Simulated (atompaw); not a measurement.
**Pseudopotential generation for Br: PAW (atompaw), LDA (PW92), scalar-relativistic.**

atompaw 4.2.0.5 was run on this input:

```
Br 35
LDA-PW scalarrelativistic loggrid 1500 logderivrange -4 5 226
4 4 3 0 0 0
4 0 1
0 0 0
c
c
c
v
c
c
v
c
1
1.60 1.55 1.05 0.95
y
-1.15
n
y
-0.1
n
custom rrkj gramschmidtortho sinc
bessel
1.60
1.20
1.60
1.60
PWSCFOUT
UPFDX 0.0125d0 UPFXMIN -7.d0 UPFZMESH 35.d0
END
```

Command:

```bash
atompaw < Br.input > Br.log
```

Resulting log (summary file):

```
[... start of the log left out ...]
   4  1      6.0000000E+00 -6.3157703E-01

 Total energy
   Total                    :    -5205.31822615739839
   Valence                  :     -196.64042480011318

 PAW parameters:
       lmax =            1
         rc =    1.6060328437860341
        irc =         1039
   rc_shape =    1.5524774355637985
    rc_vloc =    1.0510757422714900
    rc_core =   0.95747038062581402
   Vloc: truncated form - Vps(r)=A.sin(qr)/r for r<rc
   Projector type: RRKJ pseudization + Gram-Schmidt ortho.
   Sinc^2 compensation charge shape zeroed at   1.5525E+00

 Number of basis functions     4
 No.   n  nodes  l      Energy         Cp coeff         Occ
  1    4    3    0   -0.1552053E+01  0.1000000E+01  0.1000000E+01
  2  999    4    0   -0.1150000E+01 -0.1658013E+00  0.0000000E+00
  3    4    2    1   -0.6315770E+00  0.1000000E+01  0.6000000E+01
  4  999    3    1   -0.1000000E+00  0.8299321E-03  0.0000000E+00

 Eigenvalues of overlap operator (in the basis of projectors):
    1       -2.58221626E-01
    2        9.28163019E-01
    3        2.48657292E+00
    4        3.62062866E+00

The overlap operator has at least one negative eigenvalue!
It might be not positive definite...
Program is stopping.
This probably means that your projectors are too similar
or that your PAW basis is incomplete.
Advice: try to change your input parameters (f.i. : reference energies).
```

The run stopped because the overlap operator built from these waves and projectors is not positive definite.

The run took about 4.5 s on one core of a shared server CPU.
